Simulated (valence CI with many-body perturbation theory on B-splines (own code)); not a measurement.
## Mc102+ in brief

Calculated by valence CI with perturbative core correlation (CI+MBPT): three valence electrons over a frozen Dirac-Fock core [Ne], a basis of 11 s, 11 p, 9 d, 7 f, 5 g, 2 h, 1 i functions for each j, with the one-electron correlation potential Σ1 (screened to all orders), the two-electron term Σ2, the three-electron term Σ3, Breit, model QED; selected single and double excitations, second order for the rest (own B-spline code, finite nucleus).

No measured spectrum was set against this ion. As an estimate, large intervals hold to a few tenths of a per cent, small ones and those within an open d or f shell to about a per cent. The start configuration was taken from a lighter ion of the sequence.

Levels are named by their leading jj configuration (3d3/2^4 stands for four electrons in 3d with j = 3/2), which in mixed levels can hold well under half, so a name can repeat and another be missing.

Rates and lifetimes use the calculated energies. Strong lines usually hold to 10 to 20 %, long lifetimes can be off by a factor of two.

Q: What is the ground level?

A: (3s^2 3p1/2) J=1/2, composition 100 % 3s2 3p 2P°, g = 0.608.

Q: What are the static dipole polarisabilities of the lowest levels?

A: (3s^2 3p1/2) J=1/2 0.000231 bohr³, of which the core gives 5.50e-06.

Q: Where does the other parity begin?

A: At (3s 3p1/2^2) J=1/2, 329.9 eV.

Q: What is the ionisation energy?

A: 21144 eV.

Q: How well does LS coupling describe the low levels?

A: Among the lowest 20 levels the leading LS term, summed over configurations, holds 60 % on average. For single configurations the figures are 56 % in LS and 93 % in jj coupling. Terms mix most in the J = 3/2 level at 4284.8 eV, where the leading one holds 38 %.

Q: Among levels below 9099.3 eV, which E1 lines absorb most strongly from the ground level?

A: to (3s^2 3d3/2) J=3/2 at 0.3134 nm, f = 1.15; to (3s 3p1/2 3p3/2) J=1/2 at 0.3188 nm, f = 0.420; to (3s 3p1/2 3p3/2) J=3/2 at 0.3209 nm, f = 0.144.

The calculation behind this needed 91 s on one thread of Arm Neoverse V2. The host was shared with other jobs.
